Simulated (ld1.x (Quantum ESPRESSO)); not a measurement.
Building the TM potential for bismuth (PBE, fully relativistic).

Bi (Z = 83), norm-conserving Troullier–Martins (Kleinman–Bylander form), made with ld1.x (Quantum ESPRESSO) 7.5 (PBE, fully relativistic). Core [Xe] 4f14, reference 5d10 6s2 6p1 (charge +2). Waves: 6s (bound): rc 1.70 bohr; 6p (bound): rc 2.10 bohr; 5d (bound): rc 1.25 bohr. Local part: all-electron potential smoothed inside 1.55 bohr (lloc = -1). Core correction: Bessel-smoothed model core, default radius (core density twice the valence density).

Open shells are filled in proportion to 2j + 1 (rel_dist='average').

All-electron outer shells of the reference configuration (PBE, scalar-relativistic, ld1.x):

| shell | level (eV) | outermost node (bohr) | outermost maximum (bohr) |
| --- | --- | --- | --- |
| 5p | -113.42 | 0.48 | 0.86 |
| 5d | -44.53 | 0.51 | 1.03 |
| 6s | -30.71 | 0.98 | 1.83 |
| 6p | -19.19 | 1.14 | 2.27 |

Results:

* Cutoffs needed: 90 Ry and 110 Ry (the cutoffs (Ry, on a coarse ladder) from which the occupation-weighted sum of valence levels, in a spherical-Bessel basis at the reference potential, stays within 10 and 1 mRy of its value at 400 Ry)
* Ghost test: ghost states, extra bound levels that the all-electron valence spectrum of the same l lacks: s at -126.5 eV, p3/2 at -42.0 eV, p1/2 at -26.8 eV; a true bound ghost makes a file unfit for plane-wave use (spherical-Bessel basis up to 400 Ry, 20 bohr box)
* Configuration tests: 1 of 7 tests not solved or not reliable; not counted: 5d9 6s2 6p4 (solver errors, printed error -1889 eV)

Generation and tests took about 2.5 s on one core of a shared server CPU.
